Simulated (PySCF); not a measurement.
From PBE0 to CCSD(T): MF along the sixth-period p block

PBE0 and CCSD(T) in PySCF with def2-SVPD on every atom (core potentials on Tl, Pb, Bi, At), for the lowest determinant that a PBE0 search found; no spin–orbit coupling.

```tsv
molecule	state (unpaired electrons)	PBE0 Re (Å)	PBE0 ωe (cm⁻¹)	PBE0 De (eV)	CCSD(T) Re (Å)	CCSD(T) ωe (cm⁻¹)	CCSD(T) De (eV)
TlF	singlet (closed shell)	2.132	461	5.09	?	?	?
PbF	doublet (π ↑)	2.092	511	4.53	2.099	507	4.48
BiF	triplet (π ↑↑)	2.066	545	3.78	2.077	536	3.61
AtF	singlet (closed shell)	2.042	585	2.73	2.060	563	2.67
```

Q: Estimate the CCSD(T) values of TlF by adding the mean shift from PBE0 to CCSD(T) of the other rows, and compare with the calculation.

A: The mean shifts are +1.2 pm, -12 cm⁻¹ and -0.09 eV, which give 2.144 Å, 449 cm⁻¹ and 5.00 eV. CCSD(T)/def2-SVPD gives Re = 2.135 Å, ωe = 461 cm⁻¹, De = 5.13 eV.

Q: What are the mean differences of PBE0 from CCSD(T) over the whole series?

A: Re -1.0 pm, ωe +9 cm⁻¹, De +0.06 eV.

In a basis of this size CCSD(T) is itself not converged; it tends to give bonds that are too long and too weak.

Correlated steps freeze 5 core orbitals. Correlated levels converge slowly with the basis: in double zeta they bind strong bonds too weakly, by up to about 1 eV, and carry superposition errors of some tenths. These are scalar-relativistic numbers at best; spin–orbit coupling would shift them, the dissociation energy most. Where the molecule has an RHF reference, its open-shell atoms are computed with UHF. States were picked by a PBE0 search and need not be the measured ground states.
